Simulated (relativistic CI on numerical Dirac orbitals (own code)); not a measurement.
Computed by Dirac-Coulomb-Breit CI, KLI orbitals optimised for each configuration, model QED, unscaled Slater integrals (own radial code, finite nucleus).

The strongest absorption lines from the ground level of an ion, among the configurations computed and to levels below about 316 eV (vacuum wavelength in Å, gf): 40.247 (0.21), 40.700 (1.1), 40.788 (0.11), 41.333 (0.069), 41.389 (0.12), 41.560 (0.41), 41.917 (0.05), 42.056 (0.078).

**Question.** Which ion is it?
A. At37+
B. Pb34+
C. Pa43+
D. Ra40+

**Answer.** D. Ra40+ has 48 electrons and the ground level 4s2 4p6 4d10 4f2 3H_4; the strongest line goes to 4s2 4p6 4d9 4f3 3I°_5. The pattern of lines fixes the number of electrons, and along that sequence the line energies rise steadily with the charge (about as its square where n changes within one kind of shell, about linearly where n is kept but much faster in heavy ions where fine structure, which grows about as Z⁴, sets the gap, and irregularly where shells cross), which fixes Z. Configurations outside the model, such as inner-shell arrays, can give stronger lines. At this charge energies of transitions that change n are usually good to better than 1 %, and those within a shell (Δn = 0) to a few per cent. Terms inside the open d or f shell come out 10 to 20 % too wide with unscaled integrals.

LS names give the leading component of a level, which can be under half, so a name can repeat, a term be missing and a line seem to break the LS rules.

Timing: the run behind this took 3.4 s of wall time on one thread (processor not recorded).
